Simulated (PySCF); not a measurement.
An EPR job on `C1CC1[C]1[C@H]2CC[C@@H]12` [radical].

Method: UKS B3LYP, pcH-1 on C H, non-relativistic, mean-field spin-orbit, GIAO (PySCF 2.14.0). Geometry: GFN2-xTB. A driver script takes a list of jobs; this job's settings line and coordinates (Å) are shown.

Command:
```bash
OMP_NUM_THREADS=1 python probes_run.py task.json out
```

Input:
```
{"job": {"kind": "epr", "basis": "pcH-1"}, "charge": 0, "multiplicity": 2}
C      2.436984     0.312987    -1.022403
C      2.418700     0.094333     0.451006
C      1.430138    -0.655056    -0.437595
C      0.029234    -0.330369    -0.465629
C     -0.805569     0.619633     0.269144
C     -2.083104     0.928795    -0.512634
C     -2.418695    -0.574515    -0.565830
C     -1.141153    -0.889728     0.212278
H      2.056427     1.251179    -1.395818
H      3.254045    -0.092928    -1.598825
H      3.212437    -0.480867     0.902467
H      2.030195     0.880515     1.078935
H      1.641192    -1.708146    -0.593814
H     -0.466225     1.224032     1.099386
H     -1.921142     1.413151    -1.475135
H     -2.804877     1.505424     0.061571
H     -2.464465    -1.016092    -1.560630
H     -3.324744    -0.827864    -0.019589
H     -1.089183    -1.645236     0.984421
```

Problem. Estimate the output.

Solution. 
```
UKS, coarse grid
  cycle   1  E = -311.27574543  |g| = 3.17e-01
  cycle   2  E = -311.25898683  |g| = 3.78e-01
  cycle   3  E = -311.33401108  |g| = 3.13e-02
  cycle   4  E = -311.33447337  |g| = 1.49e-02
  cycle   5  E = -311.33457356  |g| = 7.98e-03
  cycle   6  E = -311.33461152  |g| = 1.66e-03
  cycle   7  E = -311.33461520  |g| = 7.49e-04
UKS, final grid
  cycle   1  E = -311.33458127  |g| = 1.04e-03
  cycle   2  E = -311.33458063  |g| = 1.56e-03
  cycle   3  E = -311.33458179  |g| = 1.07e-04
  cycle   4  E = -311.33458180  |g| = 3.47e-05
  cycle   5  E = -311.33458180  |g| = 1.39e-05
E = -311.33458180 Eh   <S^2> = 0.7537 (exact 0.7500)
g shifts (ppm)      1          2          3
  rmc          -160       -160       -160
  gc             36         21         25
  oz_so         -92        524        921
  total        -216        385        786
hyperfine (MHz)  atom isotope    a_iso     a_fc   dipolar eigenvalues
    0   13C      29.90      29.90     -6.23     -5.98     12.21
    1   13C      46.06      46.06     -8.68     -8.57     17.25
    2   13C     -15.77     -15.77     -3.70     -1.57      5.27
    3   13C     232.87     232.87    -67.34    -64.71    132.05
    4   13C     -13.67     -13.67     -6.71     -2.61      9.33
    5   13C      51.30      51.30     -2.79     -2.18      4.97
    6   13C      52.21      52.21     -2.84     -2.19      5.03
    7   13C     -12.36     -12.36     -7.26     -3.39     10.65
    8    1H      -2.97      -2.97     -4.95     -1.10      6.05
    9    1H       2.63       2.63     -3.53     -1.67      5.20
   10    1H       9.70       9.70     -4.72     -1.15      5.88
   11    1H      -6.00      -6.00     -5.19     -0.61      5.80
   12    1H       1.49       1.49     -4.46     -3.01      7.47
   13    1H       9.14       9.14     -5.81     -1.52      7.33
   14    1H      -1.05      -1.05     -4.06     -2.47      6.53
   15    1H       0.16       0.16     -2.42     -2.05      4.47
   16    1H      -0.47      -0.47     -4.06     -2.46      6.52
   17    1H      -0.64      -0.64     -2.48     -2.07      4.54
   18    1H      11.57      11.57     -6.14     -1.54      7.68
```

rmc, gc and oz_so are the mass-correction, gauge-correction and orbital-Zeeman/spin–orbit parts of the g shift along its three principal axes; a_iso is the isotropic hyperfine coupling and a_fc its Fermi-contact part. The program numbers atoms from 0.

Problem. How far is ⟨S²⟩ from the pure-spin value?

Solution. S = 0.5 gives S(S+1) = 0.75; the run has 0.7537, 0.0037 more.

In short: ⟨S²⟩ 0.754; g_iso 2.0026.

The structure is a single GFN2-xTB conformer in the gas phase; no vibrational or solvent corrections.

Hardware: Arm Neoverse V2, one thread, on a shared host. Cost: 81 s of wall time (grids of density and orbitals included), 1.0 GiB resident at most.
Labels such as C1 count atoms from 1, the log's own numbers from 0.
